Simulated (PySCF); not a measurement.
**Dipole response of Rn (radon, neutral)**

[Rn], closed-shell 1S. Calculation: PySCF 2.14, in aug-cc-pV5Z-PP with ECP60MDF (8s8p6d4f3g2h, 139 functions); scalar relativity through the core potential. Coupled (time-dependent) response in atomic units; α is the mean over directions.

| method | mean α (bohr³) | C₆ (like pair) | S(−4) |
| --- | --- | --- | --- |
| PBE0 | 34.31 | 419.9 | 203.4 |

S(−4) is the Cauchy moment in α(ω) = α(0) + S(−4) ω² + …

Reference α: 35 ± 2 bohr³ (recommended; Schwerdtfeger and Nagle, table of static dipole polarizabilities (2023 update)). Published C₆: 408.0 (Gould and Bucko (2016)).

α(iu) at PBE0:

```csv
u (hartree),α(iu) (bohr³)
0,34.31
0.0500,33.81
0.100,32.43
0.200,28.11
0.300,23.39
0.500,15.91
0.750,10.37
1.00,7.284
1.50,4.259
2.00,2.873
3.00,1.622
5.00,0.7450
```

Energies and moments cover only the electrons outside the core potential. Spin-orbit coupling, which splits the p, d and f shells strongly at this Z, is absent.

Cost: the PySCF run behind this took 33 s on one thread of AMD EPYC 9B14. The host was shared with other jobs. Work shared with other runs, such as the integrals, isn't counted.
